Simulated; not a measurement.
The numbers below are computed, except where a source is named.
Bh8+, 99 electrons, occupied as [Rn] 5f13. Level of theory: Dirac Kohn-Sham, PBE, spin-unpolarised, spherical densities, finite nucleus; open shells fill j = l - 1/2 first; Fermi nuclear charge, rms radius 5.97 fm (estimated from 0.836 A^(1/3) + 0.57 fm) (a radial shooting solver on a logarithmic mesh with Libxc functionals).

Unscreened Slater integrals over Kohn-Sham orbitals (hartree). Large and small components are both included.

integral           value
F0(6p3/2,6p3/2)  0.69451
F2(6p3/2,6p3/2)  0.38468
F0(6p3/2,5f7/2)  0.80773
F2(6p3/2,5f7/2)  0.33149
G2(6p3/2,5f7/2)  0.16193
G4(6p3/2,5f7/2)  0.12967
F0(6p3/2,5f5/2)  0.81154
F2(6p3/2,5f5/2)  0.32684
G2(6p3/2,5f5/2)  0.15298
G4(6p3/2,5f5/2)  0.12365
F0(6p3/2,6p1/2)  0.74447
G2(6p3/2,6p1/2)  0.36338
F0(5f7/2,5f7/2)   1.1106
F2(5f7/2,5f7/2)  0.56583
F4(5f7/2,5f7/2)  0.37627
F6(5f7/2,5f7/2)  0.27910
F0(5f7/2,5f5/2)   1.1227
F2(5f7/2,5f5/2)  0.57162
F4(5f7/2,5f5/2)  0.38013
G2(5f7/2,5f5/2)  0.57017
G4(5f7/2,5f5/2)  0.37933
G6(5f7/2,5f5/2)  0.28143
F0(5f7/2,6p1/2)  0.91212
G4(5f7/2,6p1/2)  0.20469
F0(5f5/2,5f5/2)   1.1353
F2(5f5/2,5f5/2)  0.57809
F4(5f5/2,5f5/2)  0.38460
F0(5f5/2,6p1/2)  0.91781
G2(5f5/2,6p1/2)  0.25998
F0(6p1/2,6p1/2)  0.81530

The calculation behind this took 0.15 s of wall time on one thread (processor not recorded).
